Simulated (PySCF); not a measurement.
# Stationary points of AcCl₂⁺

Method: PBE0/[Ac Stuttgart RSC 1997 with ECP60, Cl def2-SVP], scalar-relativistic core potentials, density fitting, no spin–orbit coupling, PySCF.

Relaxations began from a few typed shapes. The search is not exhaustive: other isomers or separated fragments can lie lower, and high-lying points may rest on an excited occupation.

```
   spin  group               bonds           angles  imaginary modes (cm⁻¹)  ΔE (kJ/mol)  ΔE with ZPE (kJ/mol)
singlet    C2v  Ac–Cl 2.573 Å (×2)  Cl–Ac–Cl 109.3°                    none          0.0                   0.0
singlet    D∞h  Ac–Cl 2.619 Å (×2)  Cl–Ac–Cl 180.0°                62i, 62i         41.8                     –
```

The lowest minimum found is the singlet C2v: Ac–Cl 2.573 Å (×2); Cl–Ac–Cl 109.3°.

Formally Ac is in oxidation state +3, with 0 electrons left for the f, d and s shells; the Mulliken f population is 0.33.

For the lowest minimum: with an element this heavy the missing spin–orbit coupling can shift these numbers.

Timing: of two timed runs behind this (inputs of 3 atoms), the shorter needed 36 s of wall time and the longer 41 s, on 2 to 4 threads of Arm Neoverse V2 (where recorded). Some hosts were shared, so the times are rough.
